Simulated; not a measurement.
A set of 12 reactions (ligand exchange), with CCSD(T)/CBS values in kJ/mol:

| reaction | ΔE |
| --- | --- |
| `[SiH3]OCS` + `[OH][MgH]` → `[MgH][O][SiH3]` + `OCS` | -34.6 |
| `N[SiH2]N[SiH](N)O` + `BNC` → `BN(C)[SiH2]N` + `N[SiH](N)O` | 32.3 |
| `O[SiH](O)CCl` + `[NH2][GeH3]` → `O[SiH](O)[NH][GeH3]` + `CCl` | -86.0 |
| `[OH][GeH]([OH])[SiH3]` + `C[O][Al]([OH])[F]` → `C[O][Al]([F])[O][SiH3]` + `[OH][GeH2][OH]` | -96.0 |
| `[AlH2][O][SiH2][AlH2]` + CH₃OH → `CO[SiH2][AlH2]` + `[OH][AlH2]` | 15.8 |
| `C=[C](C)[AlH2]` + `O[Si](O)(O)O` → `O[Si](O)(O)[O][AlH2]` + `C=CC` | -162.0 |
| `[OH][GeH]([GeH3])[GeH3]` + CH₃OH → `C[O][GeH3]` + `[OH][GeH2][GeH3]` | 14.5 |
| `C[SiH](O)[SiH2]O` + `O[SiH](F)F` → `O[SiH2]O[SiH](F)F` + `C[SiH2]O` | -142.0 |
| `C[BH][GeH2][F]` + `CCO` → `CBOCC` + `[F][GeH3]` | -158.9 |
| `C[SiH](O)[SiH2]O` + `O[Si](O)(O)S` → `O[SiH2]S[Si](O)(O)O` + `C[SiH2]O` | -94.6 |
| `CN(C)[SiH2]O` + `OCO` → `OCO[SiH2]O` + `CNC` | -42.5 |
| `FC([SiH3])[SiH2]S` + `[F][AlH][SH]` → `[F][AlH][S][SiH3]` + `FC[SiH2]S` | -72.3 |

Calculated with an electronic-structure code (gas phase, PBE0-D4/def2-TZVP geometries, no zero-point term in ΔE). CCSD(T)/CBS adds triple-zeta CCSD(T) − MP2 to the extrapolated MP2 energy (def2 sets, frozen cores). This one scheme is used for every species. Functionals use def2-TZVPP. B3LYP here is the variant with VWN-RPA as its local correlation; programs differ in this. For Ge, Mg outer-core shells are correlated without core-valence functions, which leaves a few kJ/mol of doubt a bond. Scalar relativity is left out up to krypton. One conformer a species, not always the lowest.

(1) Give the mean, mean absolute and largest difference (level minus CCSD(T)/CBS, kJ/mol) for: r2SCAN-D4, B3LYP-D4, ωB97X-V, B2PLYP, PBE, r2SCAN, PBE0, B3LYP, CCSD/def2-TZVPP, HF/def2-QZVPP, MP2/def2-QZVPP, SCS-MP2/def2-QZVPP, HF/CBS(def2), MP2/CBS(def2). (Best estimate.)

The largest T1 diagnostic in the set is 0.013, for `[OH][GeH]([OH])[SiH3]` (customary mark 0.02).

CCSD(T)/CBS is a level of theory with its own doubt, and the functionals carry their triple-zeta basis error, so these figures describe this set and don't rank the functionals.

Results:

(1) The program gave:
```json
{"level": "r2SCAN-D4", "mean": "1.3", "mean absolute": "2.5", "largest": "7.4"}
{"level": "B3LYP-D4", "mean": "1.0", "mean absolute": "2.4", "largest": "-5.1"}
{"level": "ωB97X-V", "mean": "0.5", "mean absolute": "2.6", "largest": "-7.1"}
{"level": "B2PLYP", "mean": "-2.0", "mean absolute": "2.9", "largest": "-7.8"}
{"level": "PBE", "mean": "9.5", "mean absolute": "10.0", "largest": "28.3"}
{"level": "r2SCAN", "mean": "1.2", "mean absolute": "2.5", "largest": "6.9"}
{"level": "PBE0", "mean": "5.7", "mean absolute": "6.2", "largest": "17.8"}
{"level": "B3LYP", "mean": "0.3", "mean absolute": "3.0", "largest": "11.7"}
{"level": "CCSD/def2-TZVPP", "mean": "-1.9", "mean absolute": "3.1", "largest": "-6.3"}
{"level": "HF/def2-QZVPP", "mean": "-12.8", "mean absolute": "15.1", "largest": "-36.8"}
{"level": "MP2/def2-QZVPP", "mean": "-3.4", "mean absolute": "3.9", "largest": "-10.2"}
{"level": "SCS-MP2/def2-QZVPP", "mean": "-5.0", "mean absolute": "5.1", "largest": "-12.6"}
{"level": "HF/CBS(def2)", "mean": "-12.9", "mean absolute": "15.3", "largest": "-37.2"}
{"level": "MP2/CBS(def2)", "mean": "-2.6", "mean absolute": "3.3", "largest": "-10.7"}
```

Wall-clock times of runs on species here (4 to 15 atoms): PBE0-D4/def2-TZVPP single point (45 runs), 0.4 to 28 s each on 2 to 4 threads, plus one NVIDIA H100 GPU for 4 of the runs; B3LYP-D4/def2-TZVPP single point (45 runs), 0.5 to 30 s each on 2 to 4 threads, plus one NVIDIA H100 GPU for 4 of the runs; wB97X-V/def2-TZVPP single point (45 runs), 1.4 to 42 s each on 2 to 4 threads, plus one NVIDIA H100 GPU for 4 of the runs; PBE0-D4/def2-TZVP relaxation (45 runs), 2.9 s to 3.8 min each on 2 to 4 threads, plus one NVIDIA H100 GPU for 5 of the runs; CCSD(T)/def2-QZVPP single point (9 runs), 3.1 s to 4.3 min each on 2 to 4 threads, plus one NVIDIA H100 GPU for 4 of the runs; PBE0-D4/def2-TZVP vibrational analysis (32 runs), 4.2 s to 6 min each on 2 to 4 threads. They ran on various AMD EPYC, Arm Neoverse and Intel Xeon processors (where recorded). Some hosts and some GPUs were shared, so the times are rough. The program was a development build.
